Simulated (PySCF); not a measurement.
Bonds: Zn1-C2, Zn1-N4, Zn1-N10, C2-C3, N4-C5, N4-C6, N4-Zn7, Zn7-C8, Zn7-N10, C8-C9, N10-C11, N10-C12. C2 carries H13, H14; C3 carries H15, H16, H17; C5 carries H18, H19, H20; C6 carries H21, H22, H23; C8 carries H24, H25; C9 carries H26, H27, H28; C11 carries H29, H30, H31; C12 carries H32, H33, H34.

PySCF 2.14 calculation with PBE0-D3(BJ)/def2-SVP structure and σ from GIAO-PBE0/pcSseg-1 (pcSseg-2 on Zn); no solvent, equivalent nuclei averaged, non-relativistic Hamiltonian, one computed conformer.

Shifts are taken against calculated references (same method and geometry level): ¹³C and ¹H vs TMS; NH3 for ¹⁵N.

```tsv
atoms	nucleus	count	δ (ppm)
N4/N10	¹⁵N	2	39.6
H18/H19/H20/H21/H22/H23/H29/H30/H31/H32/H33/H34	¹H	12	?
C3/C9	¹³C	2	14.9
C5/C6/C11/C12	¹³C	4	43.6
H13/H14/H24/H25	¹H	4	?
C2/C8	¹³C	2	-1.8
H15/H16/H17/H26/H27/H28	¹H	6	1.25
```

**Question.** Fill in the missing shifts.

**Answer.** 
- H18/H19/H20/H21/H22/H23/H29/H30/H31/H32/H33/H34: 2.51 ppm, hydrogen on a carbon bonded to N
- H13/H14/H24/H25: 0.31 ppm, hydrogen on a carbon bonded to C, Zn

Shifts are as computed, not scaled to solution data. Of 1313 compounds with measured shifts, 239 miss one by over three times the rms of a fit or turn the order of signals round; such compounds aren't used in these exercises. Experimental scales use liquid or dissolved standards, which lie at an offset from isolated NH3 (liquid NH3: subtract about 20 ppm).

The PBE0/pcSseg-1 Zn:pcSseg-2 NMR shielding run behind this (34 atoms in its input) took 2 min on 2 threads of Intel Xeon 6975P-C, with a peak memory of 3.9 GiB. The host was shared, so the time is rough.
